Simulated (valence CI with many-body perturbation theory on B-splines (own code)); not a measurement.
**E1 transitions of Sg C**

Computed by valence CI with perturbative core correlation (CI+MBPT): five valence electrons over a frozen Dirac-Fock core [He], a basis of 9 s, 9 p, 8 d, 6 f, 3 g, 1 h functions for each j, with the one-electron correlation potential Σ1, the two-electron term Σ2, the three-electron term Σ3, Breit, model QED; selected CI, second order for the rest (own B-spline code, finite nucleus).

No measured spectrum was set against this ion. As an estimate, large intervals hold to a few tenths of a per cent, small ones and those within an open d or f shell to about a per cent. Among the levels kept, up to 1500 cm⁻¹ of a level comes from second order outside the variational space, and about a tenth of that is noise between levels of different J, which matters for small intervals.

Lines 201 to 250 of 263 in falling wavelength, among levels below 2159.0 Ry, chosen from the strongest by gf and those to the six lowest levels. Wavelengths and rates use the calculated energies. Electric multipoles are in the length gauge, E1 and E2 with the static RPA response of the core. Weak lines are less certain than strong ones. Lines between different terms over intervals too small for the method are left out, as are lines whose strength nearly cancels. The highest levels of a list are the least certain.

Levels are named by their leading jj configuration (3d3/2^4 stands for four electrons in 3d with j = 3/2), which in mixed levels can hold well under half, so a name can repeat and another be missing. Letters in brackets count levels of one name in rising energy.

| λ vac (Å) | Upper | Lower | A (s⁻¹) | S (a.u.) |
| --- | --- | --- | --- | --- |
| 0.6128 | (2s^2 2p1/2 2p3/2 3d3/2) J=5/2 [b] | (2s^2 2p1/2 2p3/2^2) J=3/2 | 3.50e+14 | 2.38e-04 |
| 0.6126 | (2s^2 2p1/2 2p3/2 3d3/2) J=3/2 [b] | (2s^2 2p1/2 2p3/2^2) J=3/2 | 4.47e+13 | 2.03e-05 |
| 0.6120 | (2s^2 2p1/2 2p3/2 3d3/2) J=1/2 [b] | (2s^2 2p1/2 2p3/2^2) J=3/2 | 4.45e+14 | 1.01e-04 |
| 0.6110 | (2s 2p1/2^2 2p3/2 3d3/2) J=3/2 [b] | (2s 2p1/2^2 2p3/2^2) J=5/2 | 1.43e+14 | 6.46e-05 |
| 0.6109 | (2s 2p1/2^2 2p3/2 3d3/2) J=5/2 [b] | (2s 2p1/2^2 2p3/2^2) J=5/2 | 2.09e+14 | 1.41e-04 |
| 0.6049 | (2s 2p1/2^2 2p3/2 3p3/2) J=3/2 [a] | (2s^2 2p1/2 2p3/2^2) J=1/2 | 1.72e+12 | 7.51e-07 |
| 0.6037 | (2s 2p1/2^2 2p3/2 3p3/2) J=1/2 [a] | (2s^2 2p1/2 2p3/2^2) J=1/2 | 2.53e+12 | 5.50e-07 |
| 0.6026 | (2s 2p1/2^2 2p3/2 3p3/2) J=7/2 | (2s^2 2p1/2 2p3/2^2) J=5/2 | 3.99e+12 | 3.45e-06 |
| 0.6019 | (2s 2p1/2^2 2p3/2 3p3/2) J=3/2 [a] | (2s^2 2p1/2 2p3/2^2) J=5/2 | 8.64e+12 | 3.72e-06 |
| 0.6017 | (2s^2 2p1/2 2p3/2 3d5/2) J=3/2 [a] | (2s^2 2p1/2 2p3/2^2) J=1/2 | 6.73e+13 | 2.90e-05 |
| 0.6015 | (2s 2p1/2^2 2p3/2 3p3/2) J=3/2 [a] | (2s^2 2p1/2 2p3/2^2) J=3/2 | 2.98e+13 | 1.28e-05 |
| 0.6011 | (2s 2p1/2^2 2p3/2 3p3/2) J=5/2 [a] | (2s^2 2p1/2 2p3/2^2) J=5/2 | 2.43e+13 | 1.57e-05 |
| 0.6006 | (2s 2p1/2^2 2p3/2 3p3/2) J=5/2 [a] | (2s^2 2p1/2 2p3/2^2) J=3/2 | 8.19e+13 | 5.25e-05 |
| 0.6004 | (2s^2 2p1/2 2p3/2 3d5/2) J=1/2 | (2s^2 2p1/2 2p3/2^2) J=1/2 | 5.16e+15 | 1.10e-03 |
| 0.6003 | (2s^2 2p1/2 2p3/2 3d5/2) J=3/2 [b] | (2s^2 2p1/2 2p3/2^2) J=1/2 | 6.17e+15 | 2.64e-03 |
| 0.6003 | (2s 2p1/2^2 2p3/2 3p3/2) J=1/2 [a] | (2s^2 2p1/2 2p3/2^2) J=3/2 | 1.81e+11 | 3.87e-08 |
| 0.6000 | (2s^2 2p1/2^2 3d5/2) J=5/2 | (2s^2 2p1/2^2 2p3/2) J=3/2 | 6.56e+15 | 4.20e-03 |
| 0.5997 | (2s 2p1/2^2 2p3/2 3p3/2) J=3/2 [b] | (2s^2 2p1/2 2p3/2^2) J=1/2 | 3.44e+14 | 1.46e-04 |
| 0.5993 | (2s 2p1/2^2 2p3/2 3p3/2) J=1/2 [b] | (2s^2 2p1/2 2p3/2^2) J=1/2 | 1.50e+15 | 3.19e-04 |
| 0.5993 | (2s^2 2p1/2 2p3/2 3d5/2) J=7/2 [a] | (2s^2 2p1/2 2p3/2^2) J=5/2 | 8.77e+13 | 7.45e-05 |
| 0.5987 | (2s^2 2p1/2 2p3/2 3d5/2) J=3/2 [a] | (2s^2 2p1/2 2p3/2^2) J=5/2 | 3.59e+14 | 1.52e-04 |
| 0.5986 | (2s^2 2p1/2 2p3/2 3d5/2) J=5/2 [a] | (2s^2 2p1/2 2p3/2^2) J=5/2 | 3.20e+15 | 2.03e-03 |
| 0.5983 | (2s^2 2p1/2 2p3/2 3d5/2) J=3/2 [a] | (2s^2 2p1/2 2p3/2^2) J=3/2 | 4.17e+15 | 1.76e-03 |
| 0.5982 | (2s^2 2p1/2 2p3/2 3d5/2) J=5/2 [b] | (2s^2 2p1/2 2p3/2^2) J=5/2 | 1.36e+15 | 8.62e-04 |
| 0.5982 | (2s^2 2p1/2 2p3/2 3d5/2) J=5/2 [a] | (2s^2 2p1/2 2p3/2^2) J=3/2 | 1.95e+15 | 1.23e-03 |
| 0.5979 | (2s^2 2p1/2 2p3/2 3d5/2) J=7/2 [b] | (2s^2 2p1/2 2p3/2^2) J=5/2 | 1.05e+16 | 8.89e-03 |
| 0.5978 | (2s^2 2p1/2 2p3/2 3d5/2) J=5/2 [b] | (2s^2 2p1/2 2p3/2^2) J=3/2 | 6.27e+15 | 3.97e-03 |
| 0.5975 | (2s 2p1/2^2 2p3/2 3p3/2) J=5/2 [b] | (2s^2 2p1/2 2p3/2^2) J=5/2 | 5.59e+14 | 3.53e-04 |
| 0.5973 | (2s^2 2p1/2 2p3/2 3d5/2) J=3/2 [b] | (2s^2 2p1/2 2p3/2^2) J=5/2 | 5.94e+14 | 2.50e-04 |
| 0.5971 | (2s 2p1/2^2 2p3/2 3p3/2) J=5/2 [b] | (2s^2 2p1/2 2p3/2^2) J=3/2 | 2.02e+15 | 1.27e-03 |
| 0.5970 | (2s^2 2p1/2 2p3/2 3d5/2) J=1/2 | (2s^2 2p1/2 2p3/2^2) J=3/2 | 4.91e+14 | 1.03e-04 |
| 0.5969 | (2s^2 2p1/2 2p3/2 3d5/2) J=3/2 [b] | (2s^2 2p1/2 2p3/2^2) J=3/2 | 1.53e+13 | 6.42e-06 |
| 0.5967 | (2s 2p1/2^2 2p3/2 3p3/2) J=3/2 [b] | (2s^2 2p1/2 2p3/2^2) J=5/2 | 9.62e+13 | 4.04e-05 |
| 0.5963 | (2s 2p1/2^2 2p3/2 3p3/2) J=3/2 [b] | (2s^2 2p1/2 2p3/2^2) J=3/2 | 1.07e+14 | 4.49e-05 |
| 0.5959 | (2s 2p1/2^2 2p3/2 3p3/2) J=1/2 [b] | (2s^2 2p1/2 2p3/2^2) J=3/2 | 1.44e+14 | 3.01e-05 |
| 0.4836 | (2s^2 2p1/2 2p3/2 3s) J=3/2 [a] | (2s^2 2p1/2^2 2p3/2) J=3/2 | 1.14e+14 | 2.54e-05 |
| 0.4834 | (2s^2 2p1/2 2p3/2 3s) J=5/2 | (2s^2 2p1/2^2 2p3/2) J=3/2 | 2.44e+14 | 8.15e-05 |
| 0.4833 | (2s^2 2p1/2 2p3/2 3s) J=1/2 | (2s^2 2p1/2^2 2p3/2) J=3/2 | 2.26e+14 | 2.52e-05 |
| 0.4831 | (2s^2 2p1/2 2p3/2 3s) J=3/2 [b] | (2s^2 2p1/2^2 2p3/2) J=3/2 | 1.44e+14 | 3.21e-05 |
| 0.4766 | (2s^2 2p1/2^2 4s) J=1/2 | (2s^2 2p1/2^2 2p3/2) J=3/2 | 6.31e+14 | 6.74e-05 |
| 0.4699 | (2s 2p1/2^2 2p3/2 3p1/2) J=5/2 | (2s^2 2p1/2^2 2p3/2) J=3/2 | 2.78e+15 | 8.53e-04 |
| 0.4698 | (2s 2p1/2^2 2p3/2 3p1/2) J=3/2 [a] | (2s^2 2p1/2^2 2p3/2) J=3/2 | 1.10e+15 | 2.25e-04 |
| 0.4672 | (2s 2p1/2^2 2p3/2 3p1/2) J=1/2 | (2s^2 2p1/2^2 2p3/2) J=3/2 | 2.71e+15 | 2.73e-04 |
| 0.4672 | (2s 2p1/2^2 2p3/2 3p1/2) J=3/2 [b] | (2s^2 2p1/2^2 2p3/2) J=3/2 | 1.72e+15 | 3.47e-04 |
| 0.4568 | (2s^2 2p1/2^2 4d3/2) J=3/2 | (2s^2 2p1/2^2 2p3/2) J=3/2 | 3.22e+14 | 6.05e-05 |
| 0.4531 | (2s^2 2p1/2^2 4d5/2) J=5/2 | (2s^2 2p1/2^2 2p3/2) J=3/2 | 2.08e+15 | 5.73e-04 |
| 0.4366 | (2s^2 2p1/2 2p3/2 3d3/2) J=5/2 [a] | (2s^2 2p1/2^2 2p3/2) J=3/2 | 5.92e+13 | 1.46e-05 |
| 0.4365 | (2s^2 2p1/2 2p3/2 3d3/2) J=3/2 [a] | (2s^2 2p1/2^2 2p3/2) J=3/2 | 1.62e+15 | 2.66e-04 |
| 0.4363 | (2s^2 2p1/2 2p3/2 3d3/2) J=1/2 [a] | (2s^2 2p1/2^2 2p3/2) J=3/2 | 6.64e+14 | 5.44e-05 |
| 0.4361 | (2s^2 2p1/2 2p3/2 3d3/2) J=5/2 [b] | (2s^2 2p1/2^2 2p3/2) J=3/2 | 9.54e+15 | 2.34e-03 |

The run behind this took 2.8 min on one thread of Intel Xeon Platinum 8581C (Emerald Rapids). The host was shared with other jobs.
